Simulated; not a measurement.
Reactions of C$_{6}$H$_{18}$FN$_{3}$Ti (`C[N](C)[Ti]([F])([N](C)C)[N](C)C`).

Isolated molecules relaxed with PBE0-D4/def2-TZVP; ΔE leaves out vibrations. CCSD(T)/CBS is the MP2 limit (def2-TZVPP, def2-QZVPP) plus CCSD(T) − MP2 in def2-TZVPP, frozen cores. This one scheme is used for every species. DFT in def2-TZVPP. Elements past krypton have def2 core potentials. For Cd, Ga, Hf, Se, Ti, W outer-core shells are correlated without core-valence functions, which leaves a few kJ/mol of doubt a bond. Scalar relativity is left out up to krypton. One conformer a species, not always the lowest.

| reaction | CCSD/CBS(def2) (kJ/mol) | MP2/CBS(def2) (kJ/mol) | B2PLYP (kJ/mol) | CCSD(T)/CBS(def2) (kJ/mol) |
| --- | --- | --- | --- | --- |
| `C[N](C)[Ti]([F])([N](C)C)[N](C)C` + `C[O][W]([OH])([OH])([O]C)([O]C)[O]C` → `C[N](C)[Ti]([OH])([N](C)C)[N](C)C` + `C[O][W]([OH])([F])([O]C)([O]C)[O]C` | 3 | 6 | 6 | 4 |
| `C[N](C)[Ti]([F])([N](C)C)[N](C)C` + NH₃ → `C[N](C)[Ti]([NH2])([F])[N](C)C` + `CNC` | 15 | 27 | 13 | 22 |
| `C[N](C)[Ti]([F])([N](C)C)[N](C)C` + `C[S][Cd][NH2]` → `C[N](C)[Ti]([NH2])([F])[N](C)C` + `C[S][Cd][N](C)C` | 29 | 36 | 26 | 33 |
| `C[N](C)[Ti]([F])([N](C)C)[N](C)C` + `[NH2][GaH2]` → `C[N](C)[Ti]([NH2])([F])[N](C)C` + `C[N](C)[GaH2]` | 13 | 20 | 12 | 16 |
| `C[N](C)[Ti]([F])([N](C)C)[N](C)C` + `C[SeH]` → `C[Se][Ti]([F])([N](C)C)[N](C)C` + `CNC` | -33 | -47 | -40 | -36 |
| `C[N](C)[Ti]([F])([N](C)C)[N](C)C` + HCl → `C[N](C)[Ti]([Cl])([N](C)C)[N](C)C` + H–F | -6 | -29 | -1 | -14 |
| `C[N](C)[Ti]([F])([N](C)C)[N](C)C` + `C#[C][Hf]([Cl])([Cl])[Cl]` → `C[N](C)[Ti]([Cl])([N](C)C)[N](C)C` + `C#[C][Hf]([F])([Cl])[Cl]` | -22 | -34 | -25 | -27 |
| `C[N](C)[Ti]([F])([N](C)C)[N](C)C` + H₂O → `C[N](C)[Ti]([OH])([N](C)C)[N](C)C` + H–F | 59 | 56 | 65 | 58 |

Largest T1 diagnostic: 0.022, for `C[N](C)[Ti]([Cl])([N](C)C)[N](C)C`.

Wall-clock times of runs on species here (2 to 30 atoms): CCSD(T)/def2-QZVPP single point (5 runs), 0.75 to 34 s each on 2 to 4 threads; CCSD(T)/def2-TZVPP single point (19 runs), 0.25 s to 12 min each on 2 to 11 threads, plus one NVIDIA H100 GPU for 8 of the runs. They ran on various AMD EPYC and Arm Neoverse processors (where recorded). Some hosts and some GPUs were shared, and the program was a development build.
